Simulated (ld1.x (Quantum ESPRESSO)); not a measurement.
How hard is this Rn (Z = 86) RRKJ potential?

| Item | Value |
| --- | --- |
| Element | Rn (Z = 86) |
| Generator | ld1.x (Quantum ESPRESSO) 7.5 |
| Type | norm-conserving RRKJ (Kleinman–Bylander form) |
| Functional | PBE |
| Relativity | scalar-relativistic |
| Frozen core | [Kr] 4d10 4f14 5s2 |
| Valence charge | 24 |
| Reference configuration | 5p6 5d10 6s2 6p6 |
| Partial waves | 5p (bound): rc 1.50 bohr; 5d (bound): rc 1.05 bohr; 6s (bound): rc 1.70 bohr |
| Local potential | the s channel |
| Core correction | none |

Occupied shells without a wave of their own: 6p. They enter only through the test configuration that unscreens the potential.

The pseudo-atom Hamiltonian at the reference potential is diagonalised in spherical Bessel functions j_l(qr) that vanish at 20 bohr, with q² up to the cutoff. All-electron valence levels (Ry): 5p -9.3917, 6p -0.5671, 5d -3.4005, 6s -1.6080.

Question: How do the lowest levels (Ry) of each channel move with the cutoff, and are there ghosts?

Answer:

```
cutoff (Ry)     p #1     p #2    p #3     d #1    d #2     s #1     s #2    f #1    f #2  Σ f·Δε (mRy)
          8  -4.0577  -0.0974  0.0546  -0.2944  0.0709  -1.4812  -0.0437  0.1158  0.2414       64976.4
         21  -8.5867  -0.3594  0.0356  -1.9202  0.0646  -1.5883  -0.0527  0.1158  0.2413       19757.6
         50  -9.3915  -0.3731  0.0350  -3.2804  0.0624  -1.6072  -0.0540  0.1158  0.2413        1207.3
         90  -9.3917  -0.3733  0.0350  -3.3331  0.0623  -1.6080  -0.0541  0.1158  0.2413         677.3
        180  -9.3917  -0.3733  0.0350  -3.4003  0.0622  -1.6081  -0.0541  0.1158  0.2413           4.6
        350  -9.3917  -0.3733  0.0350  -3.4007  0.0622  -1.6081  -0.0541  0.1158  0.2413           0.2
        400  -9.3917  -0.3733  0.0350  -3.4007  0.0622  -1.6081  -0.0541  0.1158  0.2413           0.0
```

Result: no extra level below or beside the all-electron valence levels (p, d, s, f tested); 10 mRy is reached at 160 Ry and 1 mRy at 260 Ry.

The potential misses its own reference levels by up to 2.6 eV, so it is not fit for use. 1 of 7 tests not solved or not reliable (1 of them converged, to errors over 20 eV).

Time and hardware: the calculation behind this took 4.5 s of wall time on one thread (processor not recorded).
